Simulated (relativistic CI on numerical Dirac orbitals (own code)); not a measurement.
Magnetism of Cm2+, 5f8, in a crystal field

Calculated by Dirac-Coulomb-Breit CI, orbitals from a KLI potential per configuration, QED by a radiative potential, valence Slater integrals scaled by 0.8, one configuration in a parametric crystal field (own radial code).

Field parameters in Wybourne normalisation; cubic f-shell fields have B⁴₄ = √(5/14) B⁴₀ and B⁶₄ = −√(7/2) B⁶₀. The field is a parameter set, without covalency.

S is read from ⟨S²⟩ = S(S + 1).

Powder χT (cm³ K mol⁻¹) by Van Vleck's formula, with temperature-independent terms:

| Field | 2 K | 5 K | 10 K | 20 K | 50 K | 100 K | 200 K | 300 K |
| --- | --- | --- | --- | --- | --- | --- | --- | --- |
| D3h, B20 = 1430, B40 = 90, B60 = -630, B66 = 560 cm⁻¹ | 9.45 | 9.54 | 9.61 | 9.72 | 10.1 | 10.4 | 10.8 | 10.9 |
| Oh, B40 = -4280, B60 = 570 cm⁻¹ | 0.905 | 2.26 | 4.42 | 7.2 | 9.23 | 9.92 | 10.5 | 10.7 |

Problem. For D3h, B20 = 1430, B40 = 90, B60 = -630, B66 = 560 cm⁻¹: what effective moment follows at 300 K?

Solution. μ_eff = √(8χT) = 9.36 μB. The LS value g√(J(J + 1)) of the free ion's 7F_6 level is 9.72 μB. The level holds only 76 % of that term, so intermediate coupling accounts for much of any difference.
